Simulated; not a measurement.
Two isomers of CH7BOSi: A = `BO[SiH2]C`, B = `CB(O)[SiH3]`.

Program: an electronic-structure code. Geometries: PBE0-D4/def2-TZVP. ΔE: electronic, gas phase. CCSD(T)/CBS adds triple-zeta CCSD(T) − MP2 to the extrapolated MP2 energy (def2 sets, frozen cores). Functionals use def2-TZVPP. Each species was taken in one conformer, which may not be the lowest.

A:

Z-matrix (Å, degrees):
```
Si
O 1 1.663
C 1 1.855 2 108.8
H 1 1.485 2 106.8 3 120.0
H 1 1.488 2 109.0 3 -121.7
B 2 1.345 1 132.5 3 120.3
H 3 1.092 1 111.0 2 -62.7
H 3 1.093 1 110.3 2 177.5
H 3 1.092 1 110.8 2 57.8
H 6 1.205 2 120.2 1 0.2
H 6 1.200 2 118.1 1 -179.7
```

B:

```xyz
11

C    -1.480   -0.602    0.433
B    -0.163   -0.368   -0.376
O     0.009   -1.078   -1.521
Si    1.268    0.954    0.244
H    -1.251   -0.933    1.452
H    -2.031    0.338    0.550
H    -2.138   -1.338   -0.034
H     0.836   -0.894   -1.975
H     2.421    0.996   -0.707
H     1.805    0.587    1.585
H     0.724    2.338    0.349
```

Question: Which is lower in electronic energy at CCSD(T)/CBS, and by how much? (An estimate is asked.)

Answer: Computed: A, by 24.5 kcal/mol.

Question: Give E(B) − E(A) in kcal/mol with CCSD/def2-TZVPP, PBE0-D4, r2SCAN-D4, CCSD(T)/def2-TZVPP, B2PLYP, PBE-D4, MP2/def2-TZVPP. (Best estimate.)

Answer: The calculation gave: CCSD/def2-TZVPP 24.8, PBE0-D4 20.1, r2SCAN-D4 22.3, CCSD(T)/def2-TZVPP 23.9, B2PLYP 25.3, PBE-D4 17.8, MP2/def2-TZVPP 26.1. None reverses the order clearly.

Question: Does the order hold for the free energy at 298.15 K (harmonic terms from PBE0-D4)? (Best estimate.)

Answer: Computed: Yes: G(B) − G(A) = +24.4 kcal/mol, for one conformer each. Modes under 60 cm⁻¹, often nearly free rotors, make the harmonic entropy too high.

Largest T1 diagnostic: 0.013.

From r2SCAN to r2SCAN0 (25 % exact exchange), in def2-TZVPP and without D4, E(B) − E(A) moves by +1.1 kcal/mol. Leaving LDA and LC-ωPBE aside and taking each functional with its dispersion term where it has one, the values, not all of them listed here, spread over 9.2 kcal/mol, from PBE-D4 to BHLYP-D4. LDA lies −1.0 kcal/mol from PBE without D4.

Wall times of runs on species here (11 atoms): PBE-D4/def2-TZVPP single point (2 runs), 1.3 to 3.7 s each; LC-wPBE/def2-TZVPP single point (2 runs), 1.3 to 3.8 s each; BHLYP-D4/def2-TZVPP single point (2 runs), 1.4 to 5 s each; r2SCAN-D4/def2-TZVPP single point (2 runs), 2 to 6 s each; PBE0-D4/def2-TZVP vibrational analysis (2 runs), 63 s to 3.1 min each; CCSD(T)/def2-TZVPP single point (2 runs), 98 s to 4.9 min each. They ran on 2 threads of AMD EPYC 9R45 or Intel Xeon Platinum 8259CL. The hosts were shared, and the program was a development build.
